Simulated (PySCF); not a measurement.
## Two-component Hartree-Fock for Po³⁺ (polonium, charge +3)

Start: [Xe] 4f14 5d10 6s2 6p1; 6p1/2 filled at m_j = +1/2. Calculated with PySCF 2.14 in x2c-QZVPPall-2c: generalised Hartree-Fock with the X2C-1e Hamiltonian and a Gaussian nucleus; one run each with spin-orbit coupling (SO) switched off, then screened by Boettger's factors.

| spinor shell | electrons | ε, spin-free (eV) | ε, screened SO (eV) | weight of nominal j (screened SO) | rms radius, screened SO (bohr) |
| --- | --- | --- | --- | --- | --- |
| 1s1/2 | 2 | -93675.3 | -93630.0 | 1.000 | 0.0175 |
| 2s1/2 | 2 | -17094.6 | -17080.0 | 1.000 | 0.0706 |
| 2p1/2 | 2 | -14610.4 | -16395.2 | 1.000 | 0.0596 |
| 2p3/2 | 4 | -14610.4 | -13933.3 | 1.000 | 0.0681 |
| 3s1/2 | 2 | -4246.8 | -4241.7 | 1.000 | 0.180 |
| 3p1/2 | 2 | -3529.1 | -3932.8 | 1.000 | 0.172 |
| 3p3/2 | 4 | -3529.1 | -3372.0 | 1.000 | 0.189 |
| 3d3/2 | 4 | -2804.2 | -2872.9 | 1.000 | 0.165 |
| 3d5/2 | 6 | -2804.2 | -2754.6 | 1.000 | 0.170 |
| 4s1/2 | 2 | -1051.1 | -1049.2 | 1.000 | 0.393 |
| 4p1/2 | 2 | -811.97 | -913.03 | 1.000 | 0.396 |
| 4p3/2 | 4 | -811.97 | -771.82 | 1.000 | 0.431 |
| 4d3/2 | 4 | -535.42 | -550.61 | 1.000 | 0.437 |
| 4f5/2 | 6 | -230.71 | -233.15 | 1.000 | 0.463 |
| 4f7/2 | 8 | -230.71 | -226.90 | 1.000 | 0.469 |
| 5s1/2 | 2 | -226.32 | -225.48 | 1.000 | 0.866 |
| 5p1/2 | 2 | -155.61 | -175.39 | 1.000 | 0.921 |
| 5p3/2 | 4 | -155.61 | -147.17 | 1.000 | 1.01 |
| 5d3/2 | 4 | -71.638 | -73.406 | 1.000 | 1.22 |
| 5d5/2 | 6 | -71.638 | -69.480 | 1.000 | 1.25 |
| 6s1/2 | 2 | -47.376 | -47.122 | 0.998 | 2.08 |
| 6p1/2 | 1 | -34.520 | -37.143 | 1.000 | 2.37 |

Question: Where does 4d5/2 lie, and what is the 4d spin-orbit splitting (screened SO)?

Answer: At -523.53 eV, 27.081 eV above 4d3/2.

```json
{"quantity": "E (hartree)", "spin-free": "-22173.41374", "screened SO": "-22218.41921"}
{"quantity": "M_J", "spin-free": "1/2", "screened SO": "1/2"}
{"quantity": "⟨J²⟩", "spin-free": "1.397", "screened SO": "0.756"}
{"quantity": "⟨L²⟩", "spin-free": "2.019", "screened SO": "2.225"}
{"quantity": "⟨S²⟩", "spin-free": "0.756", "screened SO": "0.964"}
```

Each row is a mean over spinors that exchange with the open shell spreads, by up to 0.828 eV (6s1/2).

Breit and QED terms are absent; they matter most for the inner s and p1/2 levels.

Densities and radii are taken from the X2C orbitals without a picture-change correction, which distorts them close to the nucleus.

Without spin-orbit coupling the j labels of p, d and f shells carry no meaning; the spin-free column gives the mean over the occupied spinors of each nl shell, and its ⟨J²⟩ belongs to a mixture of degenerate components.

Cost: of two timed runs behind this, the shorter took 25 s of wall time and the longer 36 s, on 4 threads of Arm Neoverse N1. The hosts were shared with other jobs, which can slow a run. Work shared with other runs, such as the integrals, isn't counted.
